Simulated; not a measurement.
The numbers below are computed, except where a source is named.
Ionisation ladder of iron, from Fe I to Fe XXII. Each ion is in the ground configuration listed by NIST, and IE = E(next ion) - E(this ion). Level of theory: scalar-relativistic Kohn-Sham, LDA (Slater exchange, VWN5 correlation), spin-polarised, spherical densities, finite nucleus; open shells are filled with parallel spins first; Fermi nuclear charge, rms radius 3.7377 fm (a radial shooting solver on a logarithmic mesh with Libxc functionals).

species   configuration  E (hartree)  IE, Delta-SCF (eV)  IE, NIST (eV)       kind  error (eV)
Fe I       [Ar] 3d6 4s2  -1270.32439               8.153          7.902       exp.      +0.250
Fe II      [Ar] 3d6 4s1  -1270.02478              17.098         16.199       exp.      +0.899
Fe III         [Ar] 3d6  -1269.39644              31.646          30.65       exp.      +0.995
Fe IV          [Ar] 3d5  -1268.23346              55.260          54.91       exp.      +0.350
Fe V           [Ar] 3d4  -1266.20268              76.493           75.0  semi-emp.      +1.493
Fe VI          [Ar] 3d3  -1263.39162              99.745          98.99       exp.      +0.760
Fe VII         [Ar] 3d2  -1259.72607              124.82         124.97       exp.        -0.1
Fe VIII        [Ar] 3d1  -1255.13909              151.55         151.06       exp.        +0.5
Fe IX              [Ar]  -1249.56964              234.22          233.6  semi-emp.        +0.6
Fe X       [Ne] 3s2 3p5  -1240.96224              262.41          262.1  semi-emp.        +0.3
Fe XI      [Ne] 3s2 3p4  -1231.31885              290.89          290.9  semi-emp.        0.0
Fe XII     [Ne] 3s2 3p3  -1220.62881              328.67            331  semi-emp.        -2.1
Fe XIII    [Ne] 3s2 3p2  -1208.55028              359.73            361  semi-emp.        -1.3
Fe XIV     [Ne] 3s2 3p1  -1195.33055              390.94            392  semi-emp.        -1.3
Fe XV          [Ne] 3s2  -1180.96380              455.89          456.2       exp.        -0.3
Fe XVI         [Ne] 3s1  -1164.21014              490.64         489.31  semi-emp.        +1.3
Fe XVII            [Ne]  -1146.17943              1265.5           1263  semi-emp.        +2.8
Fe XVIII   [He] 2s2 2p5  -1099.67179              1359.6           1358  semi-emp.        +1.8
Fe XIX     [He] 2s2 2p4  -1049.70817              1453.5           1460  semi-emp.        -6.5
Fe XX      [He] 2s2 2p3   -996.29209              1583.8         1575.6       exp.        +8.2
Fe XXI     [He] 2s2 2p2   -938.09026              1686.6           1687  semi-emp.        -0.4
Fe XXII    [He] 2s2 2p1   -876.10960              1789.0           1798  semi-emp.        -9.4

Reference values: NIST Atomic Spectra Database (exp. = measured, semi-emp. = semi-empirical, theory = theoretical value adopted there). Errors are taken from the NIST values before rounding. The ionisation energy per charge of the ion left behind rises most, in proportion, at Fe XVII ([Ne]), from 30.665 to 74.443 eV. Against the entries that are not theoretical the mean signed error is +0.7 % and the largest +5.5 %. Open shells are spherical and high-spin; term and fine-structure splittings are not resolved.

Cost: 23 timed runs behind this took 0.04 to 2.8 s of wall time each (median 0.08 s), on one thread (processor not recorded).
